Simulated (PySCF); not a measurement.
# Bh⁸²⁺: ionisation energy

Bh⁸²⁺ [Ar] 3d7 (4F) → Bh⁸³⁺ [Ar] 3d6 (5D), as a difference of total energies. All numbers are calculated (PySCF 2.14, scalar relativity by spin-free X2C-1e, in an even-tempered Gaussian basis (16 s from 30 bohr⁻², ratio 2.5; 13 p from 39 bohr⁻², ratio 2.5; 7 d from 39 bohr⁻², ratio 2.5; 4 f from 150 bohr⁻², ratio 2.7; 3 g from 220 bohr⁻², ratio 2.7)). Correlated levels: outer shells: [Ne] frozen; virtual orbitals above 40 to 60 times the deepest correlated orbital energy dropped. The calculations carry no spin-orbit coupling.

```csv
method,ionisation energy (eV)
UHF,11716.9
LDA,11713.2
PBE,11716.0
PBE0,11716.8
r2SCAN,11719.4
PBEsol,11714.2
B2PLYP,11717.5
MP2 (outer shells),11718.1
SCS-MP2 (outer shells),11718.3
```

Spin-orbit coupling is strong in these open shells (close to jj coupling). The scalar numbers leave it out and a first-order estimate fails, so it can dominate the gap to the real levels.

Breit and QED terms and the two-electron picture change are absent.

For comparison: 11560 ± 170 eV (theoretical estimate listed by NIST; NIST Atomic Spectra Database, ionization energies).
